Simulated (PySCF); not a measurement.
Job file and geometry (Å, from GFN2-xTB) of an NMR shielding run on `n1(CC=C)ncc(Br)n1`, C₅H₆BrN₃, PySCF 2.14.0, density-fitted response routines, GIAO PBE0/pcSseg-1 NMR shielding, non-relativistic, gas phase; density fitting, a coarse starting grid and PySCF grid level 2 are the driver's defaults:

```
$ OMP_NUM_THREADS=1 python probes_run.py task.json out

{"job": {"kind": "nmr", "xc": "PBE0", "basis": "pcSseg-1"}, "charge": 0, "multiplicity": 1}
C     -2.582531     0.450068     1.071281
C     -1.659175     0.704638     0.165692
C     -0.917058    -0.357709    -0.595013
N      0.500937    -0.197344    -0.423769
N      1.193012    -0.921575     0.417542
C      2.430875    -0.462822     0.336578
C      2.421716     0.578240    -0.599024
Br     3.835934     1.646691    -1.183233
N      1.184796     0.719244    -1.058906
H     -2.867991    -0.557785     1.323404
H     -3.098181     1.237052     1.593055
H     -1.372244     1.717686    -0.080056
H     -1.135581    -0.270225    -1.663932
H     -1.177001    -1.354083    -0.234353
H      3.238080    -0.866536     0.908823
```

**Question.** What does the program print?

**Answer.** 
```
coarse grid: 63424 points
cycle   1  E = -2931.3912315229  dE =  5.655e-01  |g| = 8.557e-01  |ddm| = 3.904e+00
cycle   2  E = -2931.3276775877  dE =  6.355e-02  |g| = 8.686e-01  |ddm| = 9.704e-01
cycle   3  E = -2931.4402690953  dE = -1.126e-01  |g| = 3.162e-01  |ddm| = 7.670e-01
cycle   4  E = -2931.4591567861  dE = -1.889e-02  |g| = 9.979e-02  |ddm| = 2.920e-01
cycle   5  E = -2931.4611864348  dE = -2.030e-03  |g| = 3.010e-02  |ddm| = 9.354e-02
cycle   6  E = -2931.4613640162  dE = -1.776e-04  |g| = 5.234e-03  |ddm| = 2.281e-02
cycle   7  E = -2931.4613691898  dE = -5.174e-06  |g| = 1.662e-03  |ddm| = 5.856e-03
final grid: 134328 points
cycle   8  E = -2931.4613956488  dE =  1.011e-06  |g| = 2.725e-03  |ddm| = 3.700e-03
cycle   9  E = -2931.4613915089  dE =  4.140e-06  |g| = 5.136e-03  |ddm| = 6.032e-03
cycle  10  E = -2931.4613972760  dE = -5.767e-06  |g| = 4.573e-04  |ddm| = 4.016e-03
cycle  11  E = -2931.4613973239  dE = -4.796e-08  |g| = 7.495e-05  |ddm| = 3.830e-04
cycle  12  E = -2931.4613973252  dE = -1.279e-09  |g| = 1.347e-05  |ddm| = 6.483e-05
cycle  13  E = -2931.4613973252  dE = -2.547e-11  |g| = 3.477e-06  |ddm| = 1.122e-05
converged SCF energy = -2931.4613973252

GIAO shielding tensors (ppm)
atom      isotropic    diamagn.    paramagn.     s11        s22        s33       span
  0 C       60.973     253.157    -192.184    -51.192     73.528    160.584    211.775
  1 C       43.703     256.425    -212.722    -76.845     55.903    152.051    228.896
  2 C      125.331     245.390    -120.060    105.202    117.951    152.838     47.636
  3 N      -12.092     332.900    -344.992   -131.439      8.605     86.558    217.997
  4 N     -100.371     323.429    -423.801   -330.219   -128.107    157.212    487.432
  5 C       46.932     251.301    -204.369    -33.391     51.299    122.888    156.279
  6 C       41.793     255.143    -213.350    -32.453     66.856     90.975    123.428
  7 Br    2198.467    3119.936    -921.469   1658.250   1996.728   2940.422   1282.173
  8 N      -91.176     325.137    -416.313   -308.344   -128.147    162.963    471.306
  9 H       26.029      30.586      -4.558     22.371     25.607     30.108      7.738
 10 H       26.184      28.427      -2.242     23.268     25.240     30.045      6.777
 11 H       25.288      31.579      -6.290     22.231     24.145     29.489      7.258
 12 H       26.561      29.454      -2.892     23.002     26.500     30.181      7.180
 13 H       26.912      31.223      -4.311     23.307     27.072     30.355      7.048
 14 H       24.167      30.590      -6.423     21.168     23.648     27.685      6.517
```

Relativistic effects, spin–orbit coupling among them, are left out; they matter for Br and for the light atoms bonded to it.

Size and cost of the density-fitted run: 207 basis functions, 36 s wall time on 1 thread of an Arm Neoverse V2, shared host; peak memory 1 GiB.
